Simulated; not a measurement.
Reactions of `OC=[N][GaH2]`.

Program: an electronic-structure code. Geometries: PBE0-D4/def2-TZVP. ΔE: electronic, gas phase. CBS: MP2 limit from def2 TZ/QZ plus the TZ coupled-cluster correction, frozen cores. This one scheme is used for every species. Double bonds are as drawn, so ΔE can hold a change between cis and trans. Functionals use def2-TZVPP. For Ga outer-core shells are correlated without core-valence functions, which leaves a few kJ/mol of doubt a bond. Scalar relativity is left out up to krypton. Each species was taken in one conformer, which may not be the lowest.

```
                                                        reaction  CCSD/CBS(def2) (kJ/mol)  MP2/CBS(def2) (kJ/mol)  r2SCAN-D4 (kJ/mol)  CCSD(T)/CBS(def2) (kJ/mol)
     `O/C=[N]/[GaH2]` + `[SiH3]CS` → `[SiH3]C[S][GaH2]` + `N=CO`                      -65                     -65                 -65                         -66
    `O/C=[N]/[GaH2]` + `[OH][AlH2]` → `[AlH2][O][GaH2]` + `N=CO`                      -45                     -41                 -43                         -43
`O/C=[N]/[GaH2]` + `BC[SiH2]F` → `B[CH]([GaH2])[SiH2]F` + `N=CO`                        4                       2                  10                           2
        `O/C=[N]/[GaH2]` + `NB1CS1` → `[GaH2][NH]B1CS1` + `N=CO`                      -20                     -19                 -13                         -20
              `O/C=[N]/[GaH2]` + `CCN` → `CC[NH][GaH2]` + `N=CO`                      -22                     -22                 -19                         -23
```

Largest T1 diagnostic: 0.016, for `O/C=[N]/[GaH2]`.

Wall-clock times of runs on species here (5 to 12 atoms): PBE0-D4/def2-TZVPP single point (12 runs), 0.7 to 6 s each on 2 to 4 threads; PBE0-D4/def2-TZVP vibrational analysis (10 runs), 22 s to 5.7 min each on 2 to 4 threads, plus one NVIDIA H100 GPU for one of the runs. They ran on various AMD EPYC, Arm Neoverse and Intel Xeon processors (where recorded). Some hosts and some GPUs were shared, so the times are rough. The program was a development build.
